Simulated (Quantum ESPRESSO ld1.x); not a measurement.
All-electron atom: Fm24+ in [Xe] 4f14 5d8. All-electron calculation, Dirac Kohn-Sham, PBEsol, spin-unpolarised, spherical densities, point nucleus; open shells are shared between the two j in proportion to 2j + 1. Program: ld1.x of Quantum ESPRESSO 7.5.

Spin-orbit splittings of the eigenvalues, e(l+1/2) - e(l-1/2), with zeta = 2 splitting/(2l+1) and mean radii in bohr:

shell,occ.,splitting (eV),zeta (eV),<r> j=l-1/2,<r> j=l+1/2
2p,6,5853,3902,0.03949,0.05090
3p,6,1379,919.6,0.1208,0.1411
3d,10,264.6,105.8,0.1211,0.1269
4p,6,377.6,251.7,0.2751,0.3135
4d,10,67.23,26.89,0.3066,0.3175
4f,14,18.88,5.395,0.2988,0.3039
5p,6,108.1,72.04,0.5637,0.6296
5d,8,18.14,7.254,0.6617,0.6797

Time and hardware: the run behind this took 0.72 s on one thread (processor not recorded).
